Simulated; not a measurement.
All-electron atom: Gd in [Xe] 4f7 5d1 6s2.

Method: Dirac Kohn-Sham, PBE, spin-unpolarised, spherical densities, point nucleus; open shells are shared between the two j in proportion to 2j + 1; computed with a radial shooting solver on a logarithmic mesh with Libxc functionals.

Energy parts (Ry):
| part | energy |
|---|---|
| total | -22560.1893 |
| kinetic | 24605.1906 |
| electron-nucleus | -55423.9367 |
| Hartree | 8758.1425 |
| exchange-correlation | -499.5857 |

Orbitals (lengths in bohr, moments of r in powers of bohr; r(max) is where P^2 peaks; r(90%) holds 90 % of the orbital's charge):
orbital,occ.,eigenvalue (Ry),r(90%),<r^2>,<r^4>,r(max)
1s1/2,2,-3678.759,0.0396,0.0006547,1.141e-06,0.01391
2s1/2,2,-607.0980,0.144,0.01021,0.0001808,0.07916
2p1/2,2,-576.4172,0.128,0.007417,0.0001119,0.05981
2p3/2,4,-525.2708,0.137,0.008652,0.0001470,0.06564
3s1/2,2,-134.5870,0.358,0.06814,0.007026,0.2244
3p1/2,2,-121.3030,0.351,0.06348,0.006390,0.2117
3p3/2,4,-110.8109,0.369,0.07055,0.007835,0.2240
3d3/2,4,-87.89466,0.341,0.05633,0.005674,0.1780
3d5/2,6,-85.60910,0.347,0.05831,0.006043,0.1815
4s1/2,2,-27.11014,0.794,0.3450,0.1731,0.5159
4p1/2,2,-21.93939,0.822,0.3630,0.1971,0.5203
4p3/2,4,-19.60424,0.864,0.4016,0.2413,0.5464
4d3/2,4,-11.09075,0.946,0.4605,0.3452,0.5542
4d5/2,6,-10.66853,0.962,0.4758,0.3686,0.5626
5s1/2,2,-3.64970,1.92,2.000,5.938,1.197
5p1/2,2,-2.22859,2.19,2.541,10.07,1.303
5p3/2,4,-1.90903,2.34,2.882,13.04,1.379
4f5/2,3,-0.66912,1.47,0.9727,2.774,0.5644
4f7/2,4,-0.61360,1.50,1.006,3.027,0.5692
6s1/2,2,-0.30327,5.90,18.12,521.4,3.395
5d3/2,0.4,-0.19808,4.59,9.633,205.6,1.930
5d5/2,0.6,-0.17843,4.78,10.42,242.8,1.983

The highest occupied level is 5d5/2 at -2.428 eV. For comparison, the ionisation energy in NIST's Atomic Spectra Database is 6.150 eV (measured). In exact Kohn-Sham theory the highest level is minus the ionisation energy, but local and semilocal functionals leave it too shallow, through self-interaction and a potential that decays too fast; potentials with the right tail come closer. Summed over all electrons, <r^2> = 82.80 bohr^2, which gives a Langevin (diamagnetic) susceptibility term of -65.6 x 10^-6 cm^3/mol.

Beside tabulated values, note that spin-unpolarised runs miss the spin-polarisation part of the exchange energy of open shells.

The run behind this took 0.2 s (wall time) on one thread (processor not recorded).
